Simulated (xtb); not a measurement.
In(H)(vinyl)2 (C₄H₇In), SMILES C=[CH][InH][CH]=C. All values are semi-empirical tight-binding results from xtb (GFN2-xTB unless named), good for trends rather than for accurate numbers. Coordinates come from a GFN2-xTB optimisation. The structure was generated by enumeration; whether it is a known compound was not checked. The values are those of a single conformer.

Optimised geometry:

Bonds (Å): In1–H2 1.762, In1–C3 2.225, In1–C8 2.225, C3–C4 1.323, C3–H5 1.088, C4–H6 1.085, C4–H7 1.085, C8–C9 1.323, C8–H10 1.088, C9–H11 1.085, C9–H12 1.085. Angles (°): H2–In1–C3 115.0, H2–In1–C8 115.0, C3–In1–C8 129.9, In1–C3–C4 118.3, In1–C3–H5 121.6, C4–C3–H5 120.1, C3–C4–H6 123.2, C3–C4–H7 121.1, H6–C4–H7 115.7, In1–C8–C9 118.3, In1–C8–H10 121.6, C9–C8–H10 120.1, C8–C9–H11 123.2, C8–C9–H12 121.1, H11–C9–H12 115.7.
Charge 0, spin multiplicity 1.

For metal compounds this method's bond lengths and energies can be far off.

Problem. Estimate the properties. (An estimate is asked for; the answer gives what the named calculation found.)

Solution. 
* **point group as xtb finds it**: C2v
* **orbital gap**: 3.72 eV
* **zero-point energy**: 52.0 kcal/mol
* **G − E(el) at 298.15 K (modified RRHO)**: 31.1 kcal/mol

Computed atomic charges and the Wiberg bond orders between heavy atoms:
charges (e) In1 0.13, H2 -0.14, C3 -0.09, C4 -0.06, H5 0.05, H6 0.04, H7 0.06, C8 -0.09, C9 -0.06, H10 0.05, H11 0.04, H12 0.06. Bond orders In1–C3 0.76, C3–C4 1.97, In1–C8 0.76, C8–C9 1.97.
